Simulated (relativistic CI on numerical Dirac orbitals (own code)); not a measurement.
## Electric-dipole transitions in Ts52+

Method of calculation: Dirac-Coulomb-Breit CI, KLI orbitals optimised for each configuration, model QED (radiative potential, 1s self-energy scaled to tabulated hydrogen-like ionisation energies up to Z = 110 and extrapolated), unscaled Slater integrals (own radial code, finite nucleus).

CI space (outside the closed core [Kr] 4d10): 4f14 5s2 5p3, 4f14 5s2 5p2 5d, 4f14 5s 5p4, 4f14 5s2 5p 5d2, 4f14 5p5, 4f14 5s2 5p2 5f, 4f14 5s 5p3 5d, 4f14 5s2 5p2 5g, 4f14 5s2 5p 5f2, 4f14 5s 5p3 5f, 4f14 5p3 5d2, 4f12 5s2 5p5, 4f14 5s2 5p 5d 5f, 4f14 5s 5p3 5g, 4f14 5s2 5p2 6s, 4f14 5s2 5p 5g2. Levels of other configurations are missing.

```
λ vac (nm)                        Lower                           Upper   A (s⁻¹)  log gf  S velocity/length
    2.1770  4f14 5s2 5p2 5f 2F°_5/2 [7]  4f14 5s2 5p 5d 5f 2F_5/2 [138]  1.18e+13    0.70               0.92
    2.1831  4f14 5s2 5p2 5f 2F°_5/2 [7]  4f14 5s2 5p 5d 5f 2D_3/2 [134]  1.49e+13    0.63               0.88
    2.1838   4f14 5s2 5p2 5d 2D_3/2 [2]    4f14 5s2 5p 5d2 2D°_3/2 [47]  2.45e+13    0.85               0.94
    2.1884  4f14 5s2 5p2 5f 2F°_7/2 [9]  4f14 5s2 5p 5d 5f 2D_5/2 [148]  1.71e+13    0.87               0.89
    2.1926   4f14 5s2 5p2 5d 2D_5/2 [3]    4f14 5s2 5p 5d2 2P°_3/2 [56]  1.66e+13    0.68               0.95
    2.1973     4f14 5s2 5p3 2P°_3/2 [1]     4f14 5s2 5p2 5d 2D_3/2 [17]  1.78e+13    0.71               1.01
    2.2010     4f14 5s2 5p3 2P°_3/2 [1]     4f14 5s2 5p2 5d 2D_5/2 [16]  1.41e+13    0.79               1.00
    2.2052  4f14 5s2 5p2 5f 2F°_7/2 [9]  4f14 5s2 5p 5d 5f 2G_9/2 [143]  1.55e+13    1.05               0.95
    2.2077  4f14 5s2 5p2 5f 2F°_7/2 [9]  4f14 5s2 5p 5d 5f 2F_7/2 [142]  1.65e+13    0.98               0.92
    2.2077   4f14 5s2 5p2 5d 2D_5/2 [3]    4f14 5s2 5p 5d2 2F°_7/2 [55]  1.53e+13    0.95               0.95
    2.2080      4f14 5s 5p4 2P_3/2 [11]    4f14 5s 5p3 5d 2F°_5/2 [145]  1.10e+13    0.68               0.91
    2.2083   4f14 5s2 5p2 5d 2D_5/2 [3]    4f14 5s2 5p 5d2 4D°_5/2 [54]  1.63e+13    0.85               0.94
    2.2115     4f14 5s2 5p3 2D°_5/2 [5]     4f14 5s2 5p2 5d 2F_7/2 [85]  1.01e+13    0.77               1.00
    2.2148       4f14 5s 5p4 4P_5/2 [8]    4f14 5s 5p3 5d 2F°_7/2 [128]  9.02e+12    0.72               0.93
    2.2155  4f14 5s2 5p2 5f 2F°_5/2 [7]  4f14 5s2 5p 5d 5f 4H_7/2 [124]  1.50e+13    0.95               0.95
    2.2182       4f14 5s 5p4 4P_5/2 [8]    4f14 5s 5p3 5d 4P°_5/2 [126]  1.17e+13    0.71               0.93
    2.4629     4f14 5s2 5p3 2D°_5/2 [5]         4f14 5s 5p4 2D_3/2 [76]  9.01e+12    0.52               0.99
    2.4756     4f14 5s2 5p3 2P°_3/2 [1]         4f14 5s 5p4 2P_3/2 [11]  8.00e+12    0.47               1.00
    2.4805   4f14 5s2 5p2 5d 2D_3/2 [2]     4f14 5s 5p3 5d 2F°_5/2 [33]  8.36e+12    0.67               0.91
    2.4947  4f14 5s2 5p2 5f 2F°_7/2 [9]     4f14 5s 5p3 5f 2G_9/2 [110]  5.65e+12    0.72               0.92
    2.5154   4f14 5s2 5p2 5d 2D_5/2 [3]     4f14 5s 5p3 5d 4D°_7/2 [43]  4.85e+12    0.57               0.92
    4.1819  4f14 5s2 5p2 5d 2G_7/2 [15]    4f14 5s2 5p2 5f 2H°_9/2 [62]  2.85e+12    0.87               0.96
    4.2400   4f14 5s2 5p2 5d 2D_3/2 [2]     4f14 5s2 5p2 5f 2F°_5/2 [7]  1.81e+12    0.47               1.01
    4.7085     4f14 5s2 5p3 4S°_3/2 [4]     4f14 5s2 5p2 5d 4P_5/2 [24]  2.30e+12    0.66               0.97
    4.7729     4f14 5s2 5p3 2D°_5/2 [5]     4f14 5s2 5p2 5d 2F_7/2 [25]  2.22e+12    0.78               0.98
    4.8412  4f14 5s2 5p2 5d 4P_5/2 [24]    4f14 5s2 5p2 5f 2F°_7/2 [80]  3.50e+12    0.99               0.90
    4.8558      4f14 5s 5p4 2P_3/2 [11]     4f14 5s 5p3 5d 2D°_5/2 [48]  2.17e+12    0.66               0.83
    4.8660  4f14 5s2 5p2 5d 2F_7/2 [25]    4f14 5s2 5p2 5f 2G°_9/2 [79]  3.24e+12    1.06               0.92
    4.9035     4f14 5s2 5p3 2P°_3/2 [1]      4f14 5s2 5p2 5d 2D_5/2 [3]  1.22e+12    0.42               0.99
    5.0402   4f14 5s2 5p2 5d 2D_5/2 [3]     4f14 5s2 5p2 5f 2F°_7/2 [9]  1.19e+12    0.56               1.01
```

Terms are leading LS components. Brackets give the number of a level in order of energy, since labels repeat. The list gives strong lines, with weight on those to low levels, among the lowest 200 of 872 levels, so that lines to higher ones, which can be the strongest, are missing. Levels whose partners in the same complex of configurations lie outside the list can be far off, and so can their lines. Rates are taken at the computed energies, electric ones in the length gauge. A velocity-to-length ratio far from 1 marks an uncertain rate.

At this charge energies of transitions that change n are usually good to better than 1 %, and those within a shell (Δn = 0) to a few per cent.

LS names give the leading component of a level, which can be under half, so a name can repeat, a term be missing and a line seem to break the LS rules.

Timing: the run behind this needed 0.93 s of wall time on one thread (processor not recorded).
